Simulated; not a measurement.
`[BH3-][S+](C)C`. Total charge 0; spin multiplicity 1.

```xyz
13

B     1.1441   -1.2738   -0.1983
S    -0.1041    0.0497   -0.8253
C    -1.5828   -0.2928    0.1210
C     0.4454    1.5514   -0.0237
H     0.6845   -2.3084   -0.6250
H     1.1372   -1.1711    1.0095
H     2.1800   -0.9489   -0.7321
H    -1.3253   -0.3764    1.1773
H    -2.3248    0.4882   -0.0447
H    -1.9678   -1.2481   -0.2340
H    -0.2748    2.3523   -0.1912
H     0.5869    1.3625    1.0408
H     1.4014    1.8154   -0.4744
```

**Question.** What are the harmonic wavenumbers in cm⁻¹ at PBE0-D4/def2-TZVP (finite differences of forces, unscaled)? (Best estimate.)

**Answer.** Computed: 172, 198, 202, 224, 233, 278, 526, 722, 758, 785, 804, 921, 984, 1006, 1052, 1100, 1148, 1148, 1334, 1357, 1447, 1454, 1459, 1466, 2434, 2517, 2528, 3063, 3065, 3163, 3165, 3173, 3174.

**Question.** Is this a minimum?

**Answer.** Yes, all 33 modes are real.

**Question.** Give the ideal-gas thermochemistry at 298.15 K and 1 bar (rigid rotor, harmonic oscillator; point group Cs, symmetry number 1).

**Answer.** Zero-point energy 281.5 kJ/mol; H(298) − E = 302.0 kJ/mol; entropy 328.2 J/(mol·K), of which translation 162.9, rotation 105.9, vibration 59.5; G(298) − E = 204.1 kJ/mol.

Wall-clock times of runs on this molecule (13 atoms): PBE0-D4/def2-TZVP relaxation, 14 s; PBE0-D4/def2-TZVP vibrational analysis, 1.8 min. They ran on 4 threads of Arm Neoverse V2. The hosts were shared, so the times are rough. The program was a development build.
